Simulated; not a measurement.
Geometry optimisation, UKS PBE-D4/def2-SVP.

Input file:

```yaml
crystal:
  periodic: [false, false, false]
  atoms:
    - { symbol: B, position_ang: [-0.271009, 0.024319, -0.136063] }
    - { symbol: F, position_ang: [-0.566576, 0.104529, 1.153226] }
    - { symbol: F, position_ang: [0.990622, 0.055147, -0.526908] }
    - { symbol: F, position_ang: [-1.244909, -0.092024, -1.022277] }
    - { symbol: Si, position_ang: [0.49262, -0.047805, 3.739633] }
    - { symbol: H, position_ang: [-0.470514, -1.203575, 3.686377] }
    - { symbol: H, position_ang: [1.303482, -0.107435, 5.009039] }
    - { symbol: H, position_ang: [-0.233716, 1.266843, 3.649174] }
magnetization:
  spin_polarized: true
  initial_magnetization: 1
basis:
  gaussian: { orbitals: def2-SVP }
hamiltonian:
  xc: pbe
  dispersion: d4
relax:
  f_tol: 0.03
  max_steps: 50
output:
  orbitals: {}
```

Launched with:

```bash
$ dft run input.yaml --threads 2 --pin off --max-ram 3072MiB --backend cpu --events-out ev --progress --plain --runs-dir out
```

Task: Where does it end, and by what steps?

Result: It did not converge within its limit. The force dipped under the threshold on the way, but the program's further checks kept it going. After 49 steps the energy has fallen by 0.094 eV; F4 moved furthest, 1.48 Å.

| step | energy less start (eV) | largest force component (eV/Å) | accepted |
| --- | --- | --- | --- |
| 0 | 0.0000 | 0.240 | yes |
| 2 | 0.2388 | 2.975 | no |
| 4 | -0.0474 | 0.094 | yes |
| 6 | -0.0496 | 0.068 | yes |
| 8 | -0.0478 | 0.380 | no |
| 10 | -0.0503 | 0.211 | no |
| 12 | -0.0460 | 0.441 | no |
| 14 | -0.0529 | 0.019 | yes |
| 16 | -0.0544 | 0.095 | yes |
| 18 | -0.0559 | 0.090 | yes |
| 20 | -0.0438 | 0.764 | no |
| 22 | -0.0549 | 0.297 | no |
| 24 | -0.0578 | 0.142 | yes |
| 26 | -0.0601 | 0.185 | yes |
| 28 | -0.0647 | 0.012 | yes |
| 30 | -0.0657 | 0.079 | yes |
| 32 | -0.0685 | 0.181 | yes |
| 34 | -0.0673 | 0.462 | no |
| 36 | -0.0769 | 0.156 | yes |
| 38 | -0.0796 | 0.086 | yes |
| 40 | -0.0848 | 0.186 | yes |
| 42 | -0.0877 | 0.108 | yes |
| 44 | -0.0893 | 0.065 | yes |
| 46 | -0.0922 | 0.045 | yes |
| 48 | -0.0938 | 0.048 | yes |
| 49 | -0.0938 | 0.136 | yes |

```xyz
8
Properties=species:S:1:pos:R:3
B -0.270 0.085 0.128
F -0.909 1.105 0.684
F 0.971 0.240 -0.304
F -0.873 -1.089 0.011
Si 0.471 0.056 3.530
H -0.335 -1.016 2.843
H 1.356 -0.529 4.595
H -0.413 1.148 4.064
```

The run took 120 s on 2 threads of Intel(R) Xeon(R) Platinum 8375C CPU @ 2.90GHz (Ice Lake) (shared host), peak memory 0.17 GiB.
